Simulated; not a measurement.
Start from `[F][Sn]([F])([F])[Br]` and change one atom or group to get `[CH3][Sn]([F])([F])[Br]`.

PBE0-D4/def2-TZVP geometries, multiplicity 1.

Elements past krypton have def2 core potentials. Scalar relativity is left out up to krypton.

| property | `[F][Sn]([F])([F])[Br]` |
| --- | --- |
| HOMO energy (PBE/def2-TZVPP) / eV | -8.55 |
| HOMO–LUMO gap (PBE0/def2-TZVPP) / eV | 6.50 |
| ideal-gas entropy at 298 K and 1 bar (rigid rotor, harmonic PBE0-D4/def2-TZVP) / J/(mol·K) | 359 |
| zero-point energy (PBE0-D4/def2-TZVP) / kJ/mol | 18.1 |
| HOMO energy (ωB97M-V/def2-TZVPP) / eV | -12.20 |
| LUMO energy (PBE0/def2-TZVPP) / eV | -3.44 |

(1) Give the same properties after the change, and the shifts. (Estimate.)

Results:

(1) The calculation gave: 
```tsv
property	`[CH3][Sn]([F])([F])[Br]`	shift
HOMO energy (PBE/def2-TZVPP) / eV	-7.64	0.91
HOMO–LUMO gap (PBE0/def2-TZVPP) / eV	7.00	0.50
ideal-gas entropy at 298 K and 1 bar (rigid rotor, harmonic PBE0-D4/def2-TZVP) / J/(mol·K)	396	37
zero-point energy (PBE0-D4/def2-TZVP) / kJ/mol	107.7	89.6
HOMO energy (ωB97M-V/def2-TZVPP) / eV	-11.19	1.01
LUMO energy (PBE0/def2-TZVPP) / eV	-1.97	1.47
```

With PBE0 the HOMO rises by 0.97 eV and the LUMO rises by 1.47 eV, so the gap widens by about 0.50 eV. PBE moves the HOMO by 0.91 eV and ωB97M-V by 1.01 eV. The zero-point energy changes by 89.6 kJ/mol with +9 modes. Modes under 60 cm⁻¹, often nearly free rotors, make the harmonic entropy too high.

Spin–orbit coupling is left out; it splits and shifts lone-pair levels of the heavy atoms by tenths of an eV.

Positive LUMOs are unbound, so they and the gaps depend on the basis.

Wall times of runs on species here (5 to 8 atoms): PBE0-D4/def2-TZVPP single point (2 runs), 2.8 to 3.4 s each; B97M-V/def2-TZVPP single point (2 runs), 6.5 to 11 s each; wB97M-V/def2-TZVPP single point (2 runs), 10 to 13 s each; PBE0-D4/def2-TZVP relaxation (2 runs), 22 to 25 s each; PBE0-D4/def2-TZVP vibrational analysis (2 runs), 88 s to 2.6 min each. They ran on 4 threads of Arm Neoverse V1 or Arm Neoverse V2. The hosts were shared with other jobs. The program was a development build.
